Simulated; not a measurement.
Reactions of C4H6O, SMILES `C=C=CCO`.

Gas-phase electronic energies from the program, PBE0-D4/def2-TZVP geometries. CCSD(T)/CBS is the MP2 limit (def2-TZVPP, def2-QZVPP) plus CCSD(T) − MP2 in def2-TZVPP, frozen cores. This one scheme is used for every species, atoms too. DFT in def2-TZVPP. No spin–orbit coupling; open shells (•) take unrestricted orbitals. Spin–orbit coupling would lower the free atoms: a little for C, O. Each species was taken in one conformer, which may not be the lowest.

| reaction | CCSD(T)/CBS(def2) (kJ/mol) |
| --- | --- |
| `C=C=CCO` + `C[SiH3]` → `C=C=C[SiH2]C` + CH₃OH | -38 |
| `C=C=CCO` + H–F → `C=C=CF` + CH₃OH | ? |
| `C=C=CCO` + H–F → `C=C=CCF` + H₂O | 0 |
| `C=C=CCO` + `CB(O)S` → `CB(O)SCO` + `C=C=C` | 16 |
| `C=C=CCO` → `C=COC=C` | -24 |
| `C=C=CCO` → `C#CCOC` | 60 |
| `C=C=CCO` → `C1=CCOC1` | ? |
| `C=C=CCO` → `C=C/C=C\O` | -75 |
| `C=C=CCO` → `CC#COC` | 66 |
| `C=C=CCO` → 4 C• + 6 H• + O• | ? |

(1) Fill in the missing values. (Best estimate.)

Largest T1 diagnostic: 0.013, for `C=COC=C`.

Results:

(1) Computed: `C=C=CCO` + H–F → `C=C=CF` + CH₃OH: +82.5 kJ/mol; `C=C=CCO` → `C1=CCOC1`: -81.0 kJ/mol; `C=C=CCO` → 4 C• + 6 H• + O•: +4584.3 kJ/mol.

Wall-clock times of runs on species here: PBE0-D4/def2-TZVP vibrational analysis (12 runs), 0.8 s to 1.9 min each. They ran on 2 to 4 threads of various AMD EPYC, Arm Neoverse and Intel Xeon processors (where recorded). Some shared hosts; development build.
